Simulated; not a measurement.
Results of a calculation; reference values are marked as such.
Species: the francium ion Fr10+. Configuration: [Xe] 4f14 5d9. Code: a radial shooting solver on a logarithmic mesh with Libxc functionals. Model: scalar-relativistic Kohn-Sham, PBEsol, spin-polarised, spherical densities, finite nucleus; open shells are filled with parallel spins first (spin-orbit coupling, left out, can overturn this in heavy ions); Fermi nuclear charge, rms radius 5.6951 fm.

Normalised radial functions P(r) = r R(r), r in bohr:

r	5s up	5p up	5d down
0.0006627	0.0909	0.0021	0.0000
0.0008699	0.1098	0.0032	0.0000
0.001142	0.1318	0.0050	0.0000
0.001499	0.1565	0.0078	0.0001
0.001983	0.1843	0.0123	0.0001
0.002603	0.2120	0.0190	0.0002
0.003417	0.2379	0.0292	0.0005
0.004485	0.2576	0.0446	0.0010
0.005886	0.2646	0.0674	0.0020
0.007726	0.2502	0.1001	0.0042
0.01014	0.2038	0.1452	0.0084
0.01331	0.1161	0.2033	0.0166
0.01761	-0.0201	0.2730	0.0327
0.02312	-0.1829	0.3372	0.0612
0.03035	-0.3344	0.3718	0.1092
0.03983	-0.4024	0.3365	0.1833
0.05228	-0.3049	0.1904	0.2827
0.06862	-0.0114	-0.0723	0.3874
0.09007	0.3711	-0.3708	0.4448
0.1182	0.5713	-0.5182	0.3738
0.1564	0.3015	-0.3042	0.1022
0.2053	-0.3486	0.2355	-0.3000
0.2695	-0.8088	0.7050	-0.6109
0.3538	-0.4875	0.5921	-0.5450
0.4643	0.4893	-0.1706	-0.0217
0.6095	1.2968	-1.0217	0.6869
0.8	1.3244	-1.3150	1.1382
1.05	0.7885	-0.9735	1.0913
1.389	0.2704	-0.4340	0.6806
1.824	0.0526	-0.1160	0.2775
2.394	0.0050	-0.0163	0.0670
3.142	0.0002	-0.0010	0.0082

5s up: eigenvalue -361.97 eV, 4 radial nodes at r = 0.0170, 0.0692, 0.179, 0.409 bohr, <r> = 0.744 bohr, 90 % of the charge inside 1.05 bohr. 5p up: eigenvalue -282.66 eV, 3 radial nodes at r = 0.0642, 0.184, 0.442 bohr, <r> = 0.834 bohr, 90 % of the charge inside 1.19 bohr. 5d down: eigenvalue -192.64 eV, 2 radial nodes at r = 0.168, 0.468 bohr, <r> = 0.980 bohr, 90 % of the charge inside 1.42 bohr.

The calculation behind this took 0.29 s of wall time on one thread (processor not recorded).
